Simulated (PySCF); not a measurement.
# A fit for the ¹⁷O shielding

GIAO PBE0/pcSseg-1 on GFN2-xTB geometries (PySCF 2.14, gas phase, non-relativistic):

| SMILES | Hirshfeld charge (e) of O | σ(O) (ppm) |
| --- | --- | --- |
| COC[SiH2][SiH2]C1CC1 | -0.131 | 319.9 |
| COC[SiH2][SiH2]N([SiH3])[SiH3] | -0.128 | 321.2 |
| COC[SiH2][SiH2]CCl | -0.118 | 315.3 |
| COC[SiH2][SiH2]CC(F)(F)F | -0.112 | 312.5 |
| CC#C[SiH2][SiH2]COC | -0.138 | 324.3 |
| C=C[SiH2][SiH2]COC | -0.131 | 321.8 |
| COC[SiH2][SiH2]C(Cl)Cl | -0.105 | 310.7 |
| COC[SiH2][SiH2]C#N | -0.119 | 314.3 |

Task: Fit σ(O) as a line in the Hirshfeld charge of O. How well does it hold?

Result: σ = 264.1 − 434.6 x, with x in e; correlation -0.98, rms deviation 1.0 ppm, largest 1.6 ppm at `COC[SiH2][SiH2]C#N`. A charge says how many electrons sit at the atom, not how easily they circulate, so such a line holds only within like compounds.

Task: A further member, `COC[SiH2][SiH2]Cl`, has x = -0.133. What does the line predict, and what does the calculation give?

Result: The line gives 321.9 ppm; the calculation 319.8 ppm, a difference of -2.1 ppm, outside the usual scatter of the fit.

Timing: 9 timed runs behind this (PBE0/pcSseg-1 NMR shielding; inputs of 15 to 23 atoms) needed 40 s to 1.8 min of wall time each (median 75 s), on one thread of Arm Neoverse N1. The hosts were shared with other jobs.
